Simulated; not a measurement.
A series of barriers

1,2-elimination: in every member these bonds form or tighten: Br–H; these break or loosen: B–Br, H–N. Only the spectator groups change.

Gas-phase electronic energies, without zero-point energy, by CCSD(T) at an estimated basis limit (MP2 extrapolated from triple and quadruple zeta, plus CCSD(T) − MP2 in triple zeta); the program, def2-TZVPP and QZVPP, frozen cores, on PBE0-D4/def2-TZVP structures. Extrapolation: Hartree–Fock as exp(−7.88 √X), correlation as X^−2.97. All energies, in kcal/mol, count from the reactant; the end structure is reached by relaxing down from the saddle. Brackets give SMILES, or, where every atom is bracketed, only which atoms are joined. Steps whose reference was doubtful or whose search ended elsewhere are left out.

| reactants | products | saddle | end structure | saddle by PBE0-D4/TZ |
| --- | --- | --- | --- | --- |
| BNH₂BrCl ([NH2][B]([Cl])[Br]) | BNHCl ([NH][B][Cl]) + HBr | ? | 55.96 | 67.37 |
| BNH₂BrF ([NH2][B]([F])[Br]) | BNHF ([NH][B][F]) + HBr | 72.33 | 61.79 | 70.50 |
| CH₅BBrN ([CH3][NH][BH][Br]) | CH₄BN ([BH][N][CH3]) + HBr | 65.06 | 47.26 | 63.54 |
| CH₄BBrFN ([CH3][NH][B]([F])[Br]) | CH₃BFN ([CH3][N][B][F]) + HBr | 71.39 | 59.85 | 69.12 |

Question: What is the height of the saddle for BNH₂BrCl ([NH2][B]([Cl])[Br])? (To be estimated.)

Answer: Computed: 69.67 kcal/mol relative to the reactant, between the members at 65.06 and 71.39.

Question: How do the PBE0-D4 saddles lie against the coupled-cluster estimate?

Answer: All lower, by 1.52 to 2.30 kcal/mol.

The T1 diagnostic stays at or below 0.013. The filled d shells of Br are correlated in sets not built for that, so values that involve them are less sure.

For scale, one of the runs: CCSD(T)/def2-TZVPP, 228 basis functions, launched by `dft run in.yaml --threads 8 --pin off --events-out ev --progress --plain --max-ram 19148MiB`. The run took 47 s on 8 CPU threads of an Intel Xeon Platinum 8488C (shared host), with 4.3 GiB of host memory at its peak.
